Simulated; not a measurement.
Values are calculated unless marked as measured or tabulated.
Species: Rn+. Configuration: [Xe] 4f14 5d10 6s1 6p5 7s1 (not the ground configuration). Level of theory: scalar-relativistic Kohn-Sham, PBE, spin-polarised, spherical densities, finite nucleus; open shells are filled with parallel spins first (spin-orbit coupling, left out, can overturn this in heavy ions); Fermi nuclear charge, rms radius 5.6915 fm (a radial shooting solver on a logarithmic mesh with Libxc functionals).

Local quantities along the radius. ELF = 1/(1 + alpha^2) is the electron localisation function; alpha = (tau - tau_W)/tau_unif compares the Pauli kinetic energy density with that of the uniform gas (summed over spins). tau is taken from the large components.

```
   r/bohr * ELF (the largest magnitude, 1, reaches the edge; | marks zero)
0.0005824 |                                                      *
0.0006835 |                                                      *
0.0008021 |                                                      *
0.0009413 |                                                      *
 0.001105 |                                                      *
 0.001296 |                                                      *
 0.001521 |                                                      *
 0.001785 |                                                      *
 0.002095 |                                                      *
 0.002458 |                                                      *
 0.002885 |                                                      *
 0.003385 |                                                      *
 0.003973 |                                                      *
 0.004662 |                                                      *
 0.005471 |                                                      *
  0.00642 |                                                     *
 0.007595 |                                                     *
 0.008913 |                                                   *
  0.01046 |                                                *
  0.01227 |                                          *
   0.0144 |                                 *
   0.0169 |                        *
  0.01984 |                  *
  0.02328 |                  *
  0.02732 |                       *
  0.03206 |                              *
  0.03762 |                                     *
  0.04415 |                                        *
   0.0518 |                                      *
  0.06079 |                               *
  0.07134 |                      *
  0.08372 |                  *
  0.09825 |                       *
   0.1153 |                                 *
   0.1353 |                                      *
   0.1588 |                                   *
   0.1863 |                        *
   0.2187 |               *
   0.2566 |                     *
   0.3011 |                                 *
   0.3534 |                                      *
   0.4147 |                                    *
   0.4866 |                         *
   0.5711 |                 *
   0.6701 |                    *
   0.7864 |                                *
   0.9229 |                                    *
    1.083 |                               *
    1.281 |                      *
    1.503 |                 *
    1.764 |                     *
     2.07 |                             *
     2.43 |                              *
    2.851 |                       *
    3.346 |               *
    3.926 |               *
    4.608 |                            *
    5.407 |                                            *
    6.345 |                                                   *
    7.446 |                                                     *
    8.738 |                                                      *
    10.25 |                                                      *
    12.03 |                                                      *
```

On this mesh the ELF has minima near r = 0.023, 0.084, 0.22, 0.57, 1.5, 3.3 bohr, which separate the shells, and maxima near 0.044 (0.74), 0.14 (0.71), 0.35 (0.72), 0.92 (0.67), 2.4 (0.57).

Time and hardware: the run behind this needed 0.39 s on one thread (processor not recorded).
